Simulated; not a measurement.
One change: `C=CN[CH2][GaH2]` becomes `C=CNCF`.

PBE0-D4/def2-TZVP geometries, multiplicity 1. Each molecule was computed in one conformer, which needn't be the lowest.

Scalar relativity is left out up to krypton.

```csv
property,`C=CN[CH2][GaH2]`
HOMO energy (PBE/def2-TZVPP) / eV,-5.49
LUMO energy (PBE/def2-TZVPP) / eV,-1.86
LUMO energy (B3LYP/def2-TZVPP) / eV,-1.18
HOMO energy (ωB97M-V/def2-TZVPP) / eV,-8.71
HOMO–LUMO gap (PBE/def2-TZVPP) / eV,3.63
HOMO energy (B3LYP/def2-TZVPP) / eV,-6.39
```

(1) Give the same properties after the change, and the shifts. (Estimate.)

Results:

(1) The program gave:
```tsv
property	`C=CNCF`	shift
HOMO energy (PBE/def2-TZVPP) / eV	-5.26	0.23
LUMO energy (PBE/def2-TZVPP) / eV	-0.39	1.47
LUMO energy (B3LYP/def2-TZVPP) / eV	0.37	1.55
HOMO energy (ωB97M-V/def2-TZVPP) / eV	-8.61	0.10
HOMO–LUMO gap (PBE/def2-TZVPP) / eV	4.87	1.24
HOMO energy (B3LYP/def2-TZVPP) / eV	-6.19	0.20
```

With PBE0 the HOMO rises by 0.19 eV and the LUMO rises by 1.59 eV, so the gap widens by about 1.40 eV. PBE moves the HOMO by 0.23 eV and ωB97M-V by 0.10 eV.

B3LYP here is the variant with VWN-RPA as its local correlation; programs differ in this.

Positive LUMOs are unbound, so they and the gaps depend on the basis.

Wall-clock times of runs on species here: PBE0-D4/def2-TZVP relaxation (2 runs), 19 to 21 s each. They ran on 2 to 4 threads of AMD EPYC 7R13 or Arm Neoverse V2, plus one NVIDIA H100 GPU for one of the runs. Shared hosts and GPUs; development build.
